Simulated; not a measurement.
Isomers of CH₆AlBO, relaxed with PBE0-D4/def2-TZVP; electronic energies, one conformer each and not always the lowest. Functionals use def2-TZVPP; CBS adds triple-zeta CCSD(T) − MP2 to the MP2 limit of def2-TZVPP and def2-QZVPP.

Task: Order them by energy at frozen-core CCSD(T)/CBS, lowest first. (An estimate is asked.)
A. `B[O][AlH][CH3]`
B. `[BH2][AlH][O]C`
C. `BO[CH2][AlH2]`

Result: A (0.0 kJ/mol), C (260.7 kJ/mol), B (283.3 kJ/mol).

Task: How do r2SCAN-D4, B3LYP, B2PLYP, ωB97M-V place them (kJ/mol, against `B[O][AlH][CH3]`)? (An estimate is asked.)

Result: The calculation gave: 
| isomer | r2SCAN-D4 | B3LYP | B2PLYP | ωB97M-V |
| --- | --- | --- | --- | --- |
| `[BH2][AlH][O]C` | 287.9 | 283.4 | 287.4 | 287.6 |
| `BO[CH2][AlH2]` | 262.4 | 257.4 | 261.9 | 256.7 |

B3LYP here is the variant with VWN-RPA as its local correlation; programs differ in this.

Wall times of runs on species here: PBE0-D4/def2-TZVP vibrational analysis (3 runs), 2.2 to 2.4 min each. They ran on 2 threads of Arm Neoverse V1 or Intel Xeon Platinum 8259CL. Shared hosts; development build.
